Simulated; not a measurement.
Species: Bi I. Configuration: [Hg] 6p3.

Calculated with a radial shooting solver on a logarithmic mesh with Libxc functionals: scalar-relativistic Kohn-Sham, SOGGA, spin-polarised, spherical densities, finite nucleus; open shells are filled with parallel spins first (spin-orbit coupling, left out, can overturn this in heavy ions); Fermi nuclear charge, rms radius 5.5211 fm.

Energy parts (eV):
part                       energy
total                  -585534.03
kinetic                 663582.67
electron-nucleus      -1463378.03
Hartree                 224824.77
exchange-correlation    -10563.44

Orbitals (lengths in bohr, moments of r in powers of bohr; r(90%) holds 90 % of the orbital's charge):
orbital  occ.  eigenvalue (eV)  r(90%)       <r^4>      <r^2>
1s up       1        -90585.73  0.0290   3.333e-07  0.0003465
1s down     1        -90585.70  0.0290   3.333e-07  0.0003465
2s up       1        -16277.33   0.103  0.00004785   0.005248
2s down     1        -16277.32   0.103  0.00004785   0.005248
2p up       3        -13932.07  0.0989  0.00004000   0.004487
2p down     3        -13932.05  0.0989  0.00004000   0.004487
3s up       1        -3928.781   0.252    0.001713    0.03372
3s down     1        -3928.761   0.252    0.001713    0.03372
3p up       3        -3258.356   0.260    0.001921    0.03503
3p down     3        -3258.333   0.260    0.001921    0.03503
3d up       5        -2582.964   0.244    0.001474    0.02902
3d down     5        -2582.944   0.244    0.001474    0.02902
4s up       1        -901.0992   0.540     0.03709     0.1606
4s down     1        -901.0665   0.540     0.03709     0.1605
4p up       3        -681.2996   0.583     0.04993     0.1842
4p down     3        -681.2639   0.583     0.04993     0.1842
4d up       5        -429.5506   0.628     0.06657     0.2060
4d down     5        -429.5103   0.628     0.06656     0.2060
4f up       7        -152.2797   0.698      0.1041     0.2322
4f down     7        -152.2339   0.698      0.1040     0.2322
5s up       1        -157.3360    1.18      0.8577     0.7734
5s down     1        -157.2451    1.18      0.8569     0.7733
5p up       3         -95.5326    1.37       1.524      1.014
5p down     3         -95.4389    1.36       1.514      1.012
5d up       5         -26.8840    1.87       5.471      1.788
5d down     5         -26.5683    1.85       5.135      1.746
6s up       1         -14.9228    3.20       45.29      5.412
6s down     1         -13.3060    3.15       42.98      5.246
6p up       3          -5.1367    4.52       184.1      10.43
6p down     0          -3.1792    4.69       218.2      11.00

The highest occupied level is 6p up at -5.137 eV. For comparison, the ionisation energy in NIST's Atomic Spectra Database is 7.286 eV (measured). In exact Kohn-Sham theory the highest level is minus the ionisation energy, but local and semilocal functionals leave it too shallow, through self-interaction and a potential that decays too fast; potentials with the right tail come closer. Summed over all electrons, <r^2> = 74.58 bohr^2, which gives a Langevin (diamagnetic) susceptibility term of -59.1 x 10^-6 cm^3/mol. The density falls to 0.001 e/bohr^3 at r = 4.73 bohr.

The run behind this took 0.22 s on one thread (processor not recorded).
